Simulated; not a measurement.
All-electron atom: I in [Kr] 4d9 5s2 5p6 (not the ground configuration).

All-electron calculation, Dirac Kohn-Sham, BLYP, spin-unpolarised, spherical densities, finite nucleus; open shells are shared between the two j in proportion to 2j + 1; Fermi nuclear charge, rms radius 4.75 fm. Program: a radial shooting solver on a logarithmic mesh with Libxc functionals.

Energy parts (eV):
| part | energy |
|---|---|
| total | -193684.639 |
| kinetic | 205299.083 |
| electron-nucleus | -470332.134 |
| Hartree | 76295.654 |
| exchange-correlation | -4947.242 |

Orbitals (lengths in bohr, moments of r in powers of bohr; r(90%) holds 90 % of the orbital's charge):
orbital,occ.,eigenvalue (eV),<r^2>,r(90%),<r^4>,small-component weight
1s1/2,2,-32972.00,0.001005,0.0490,2.642e-06,3.81e-02
2s1/2,2,-5100.874,0.01613,0.181,0.0004492,8.15e-03
2p1/2,2,-4787.004,0.01193,0.162,0.0002867,8.18e-03
2p3/2,4,-4488.152,0.01321,0.169,0.0003441,7.76e-03
3s1/2,2,-1036.415,0.1127,0.462,0.01933,2.41e-03
3p1/2,2,-906.6218,0.1074,0.457,0.01843,2.36e-03
3p3/2,4,-850.3676,0.1155,0.474,0.02122,2.24e-03
3d3/2,4,-621.5770,0.09716,0.450,0.01727,2.12e-03
3d5/2,6,-609.7410,0.09950,0.455,0.01805,2.09e-03
4s1/2,2,-187.6802,0.6124,1.06,0.5508,6.99e-04
4p1/2,2,-142.1592,0.6709,1.12,0.6824,6.38e-04
4p3/2,4,-130.9991,0.7197,1.16,0.7859,6.03e-04
4d3/2,3.6,-57.5075,0.9413,1.36,1.500,4.65e-04
4d5/2,5.4,-55.7207,0.9640,1.38,1.575,4.56e-04
5s1/2,2,-19.0645,4.076,2.77,25.68,1.28e-04
5p1/2,2,-8.7620,5.997,3.43,60.84,8.85e-05
5p3/2,4,-7.6006,6.663,3.62,75.95,8.00e-05

The highest occupied level is 5p3/2 at -7.601 eV. The density falls to 0.001 e/bohr^3 at r = 4.48 bohr. Summed over all electrons, <r^2> = 62.84 bohr^2, which gives a Langevin (diamagnetic) susceptibility term of -49.8 x 10^-6 cm^3/mol. The electron density at the nucleus is 2.491e+05 e/bohr^3.

Run time: the run behind this took 0.1 s of wall time on one thread (processor not recorded).
